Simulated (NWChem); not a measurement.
Species: AlH₃OCl₂; SMILES of its parts O.[Cl][AlH][Cl]

```xyz
7

Al    -0.1721    -0.6863     0.0000
H     -0.2656    -2.2539     0.0000
Cl     0.3916     0.3100     1.8074
Cl     0.3916     0.3100    -1.8074
O     -2.0176     0.0445     0.0000
H     -2.1166     0.6128     0.7817
H     -2.1166     0.6128    -0.7817
```
Atoms are numbered in this order, from 1.

All runs: NWChem. STO-3G and 3-21G are far too small for this property and stand as cheap habits. All runs use the structure optimised with PBE0/def2-SVP. GIAO values for the isolated, static molecule; σ is the absolute isotropic shielding, δ = σ(reference) − σ with the isolated reference molecule computed at the same levels (1H: tetramethylsilane, 17O: water).

For level BHandHLYP/pcSseg-1:

| Property | Value |
|---|---|
| σ Al1 (ppm) | 448.0 |
| δ H2 (ppm) | 4.04 |
| σ Cl3 (ppm) | 955.6 |
| δ O5 (ppm) | 65.1 |
| δ H6 (ppm) | 3.80 |

Q: Estimate the same quantities for level Hartree-Fock/STO-3G.

A: The σ Al1 (ppm) comes out as 511.7 and the δ H2 (ppm) is 2.69. The σ Cl3 (ppm) is 1210.9. The δ O5 (ppm) is -21.3. The δ H6 (ppm) is 2.76.
